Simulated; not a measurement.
Reaction (redistribution): `C[CH2][Sn][NH2]` + `OB(F)Br` → `[NH2][Sn][F]` + `CCB(O)Br`

Program: an electronic-structure code. Geometries: PBE0-D4/def2-TZVP. ΔE: electronic, gas phase. CCSD(T)/CBS is the MP2 limit (def2-TZVPP, def2-QZVPP) plus CCSD(T) − MP2 in def2-TZVPP, frozen cores. Functionals use def2-TZVPP. Elements past krypton have def2 core potentials. For Br, Sn outer-core shells are correlated without core-valence functions, which leaves a few kJ/mol of doubt a bond. Scalar relativity is left out up to krypton. Each species was taken in one conformer, which may not be the lowest.

```json
{"level": "BHLYP-D4", "ΔE (kcal/mol)": "-2.4"}
{"level": "PBE", "ΔE (kcal/mol)": "-4.1"}
{"level": "PBE0", "ΔE (kcal/mol)": "-2.9"}
{"level": "HF/CBS(def2)", "ΔE (kcal/mol)": "-2.4"}
```

Q: What does CCSD(T)/CBS give? (Best estimate.)

A: the program gave: -3.2 kcal/mol. The listed levels differ from it by 0.8, -0.9, 0.3, 0.8 kcal/mol.

Largest T1 diagnostic among the species: 0.017.

Leaving LDA and LC-ωPBE aside and taking each functional with its dispersion term where it has one, the values, not all of them listed here, spread over 3.4 kcal/mol, from B97M-V to PBE-QIDH. LDA lies +1.8 kcal/mol from PBE without D4. From BLYP to BHLYP (50 % exact exchange), in def2-TZVPP and without D4, ΔE moves by +1.7 kcal/mol.

CCSD(T)/CBS has its own doubt, a few kJ/mol and more with outer-core shells, so smaller differences from it don't rank the levels.

Wall-clock times of runs on species here (5 to 11 atoms): PBE0-D4/def2-TZVPP single point (4 runs), 0.9 to 3 s each; BHLYP-D4/def2-TZVPP single point (4 runs), 1.2 to 3.2 s each; PBE0-D4/def2-TZVP relaxation (4 runs), 11 to 58 s each; CCSD(T)/def2-TZVPP single point (4 runs), 12 s to 3.7 min each. They ran on 2 to 4 threads of Arm Neoverse V2 (where recorded). Some hosts were shared, and the program was a development build.
